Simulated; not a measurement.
Sg4+, configuration [Rn] 5f14 6d1 7p1 (not the ground configuration).

Calculated with a radial shooting solver on a logarithmic mesh with Libxc functionals: non-relativistic Kohn-Sham, SCAN, spin-polarised, spherical densities, point nucleus; open shells are filled with parallel spins first (spin-orbit coupling, left out, can overturn this in heavy ions); meta-GGA in the generalised Kohn-Sham scheme; relativity is left out, which matters for an element this heavy.

Energy parts (Ry):
part                        energy
total                  -71855.9344
kinetic                 71843.6904
electron-nucleus      -170127.7036
Hartree                 27528.2239
exchange-correlation    -1100.1451

Orbitals (lengths in bohr, moments of r in powers of bohr; <r^-3> diverges for s and p1/2; r(90%) holds 90 % of the orbital's charge):
\begin{tabular}{lrrrrr}
orbital & occ. & eigenvalue (Ry) & <r^4> & r(90%) & <r^-3> \\ \hline
1s up & 1 & -9920.379 & 1.852e-07 & 0.0253 & - \\
1s down & 1 & -9920.378 & 1.852e-07 & 0.0253 & - \\
2s up & 1 & -1775.377 & 0.00002828 & 0.0907 & - \\
2s down & 1 & -1775.376 & 0.00002828 & 0.0907 & - \\
2p up & 3 & -1725.623 & 0.00001739 & 0.0804 & 43800 \\
2p down & 3 & -1725.621 & 0.00001739 & 0.0804 & 43800 \\
3s up & 1 & -472.2145 & 0.0008699 & 0.212 & - \\
3s down & 1 & -472.2139 & 0.0008699 & 0.212 & - \\
3p up & 3 & -446.9053 & 0.0007449 & 0.205 & 10210 \\
3p down & 3 & -446.9046 & 0.0007449 & 0.205 & 10210 \\
3d up & 5 & -399.6791 & 0.0004625 & 0.183 & 1886 \\
3d down & 5 & -399.6778 & 0.0004625 & 0.183 & 1886 \\
4s up & 1 & -131.4208 & 0.01508 & 0.431 & - \\
4s down & 1 & -131.4190 & 0.01508 & 0.431 & - \\
4p up & 3 & -119.0782 & 0.01509 & 0.432 & 2832 \\
4p down & 3 & -119.0757 & 0.01509 & 0.432 & 2832 \\
4d up & 5 & -96.01504 & 0.01463 & 0.430 & 489.5 \\
4d down & 5 & -96.01155 & 0.01463 & 0.430 & 489.5 \\
4f up & 7 & -63.84390 & 0.01239 & 0.414 & 135.8 \\
4f down & 7 & -63.84038 & 0.01239 & 0.414 & 135.8 \\
5s up & 1 & -32.77458 & 0.2293 & 0.847 & - \\
5s down & 1 & -32.77022 & 0.2293 & 0.847 & - \\
5p up & 3 & -27.52996 & 0.2639 & 0.879 & 750.9 \\
5p down & 3 & -27.52533 & 0.2638 & 0.879 & 750.6 \\
5d up & 5 & -18.13031 & 0.3726 & 0.961 & 114.1 \\
5d down & 5 & -18.12353 & 0.3721 & 0.961 & 114.1 \\
5f up & 7 & -6.57407 & 1.034 & 1.24 & 21.53 \\
5f down & 7 & -6.55480 & 1.019 & 1.23 & 21.62 \\
6s up & 1 & -7.38364 & 5.152 & 1.85 & - \\
6s down & 1 & -7.35892 & 5.106 & 1.85 & - \\
6p up & 3 & -5.80033 & 7.520 & 2.04 & 127.6 \\
6p down & 3 & -5.76141 & 7.282 & 2.02 & 128.8 \\
6d up & 1 & -3.37025 & 20.69 & 2.63 & 13.13 \\
7p up & 1 & -2.14808 & 163.2 & 4.39 & 26.46 \\
\end{tabular}

The highest occupied level is 7p up at -29.226 eV. Summed over all electrons, <r^2> = 54.69 bohr^2, which gives a Langevin (diamagnetic) susceptibility term of -43.3 x 10^-6 cm^3/mol.

Empty levels of this run are not shown, since the potential may be unsettled where no density lies.

The calculation behind this took 0.36 s of wall time on one thread (processor not recorded).
